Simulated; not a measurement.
Reaction (redistribution): `NB(N)S` + `CC#C[SiH3]` → `CB(N)S` + `NC#C[SiH3]`

Calculated with an electronic-structure code (gas phase, PBE0-D4/def2-TZVP geometries, no zero-point term in ΔE). CCSD(T)/CBS is the MP2 limit (def2-TZVPP, def2-QZVPP) plus CCSD(T) − MP2 in def2-TZVPP, frozen cores. DFT in def2-TZVPP. HSE06 is defined as in plane-wave codes. One conformer a species, not always the lowest.

```csv
level,ΔE (kJ/mol)
HSE06-D4,96.8
CAM-B3LYP-D4,104.6
PBE,92.2
BLYP,98.3
BHLYP,107.3
HF/def2-TZVPP,113.8
CCSD/def2-TZVPP,108.9
HF/def2-QZVPP,114.8
```

(1) What does CCSD(T)/CBS give? (Best estimate.)

Largest T1 diagnostic among the species: 0.013.

Answers

(1) The program gave: +109.4 kJ/mol. The listed levels differ from it by -12.6, -4.8, -17.2, -11.1, -2.1, 4.4, -0.5, 5.4 kJ/mol.

Leaving LDA and LC-ωPBE aside and taking each functional with its dispersion term where it has one, the values, not all of them listed here, spread over 14.9 kJ/mol, from PBE-D4 to BHLYP-D4. From BLYP to BHLYP (50 % exact exchange), in def2-TZVPP and without D4, ΔE moves by +9.0 kJ/mol.

CCSD(T)/CBS has its own doubt, a few kJ/mol and more with outer-core shells, so smaller differences from it don't rank the levels.

Wall times of runs on species here (9 to 10 atoms): LC-wPBE/def2-TZVPP single point (2 runs), 2.8 to 3 s each; PBE0-D4/def2-TZVP vibrational analysis (4 runs), 1.9 to 2.7 min each. They ran on 2 threads of Arm Neoverse V1 (where recorded). Some hosts were shared, and the program was a development build.
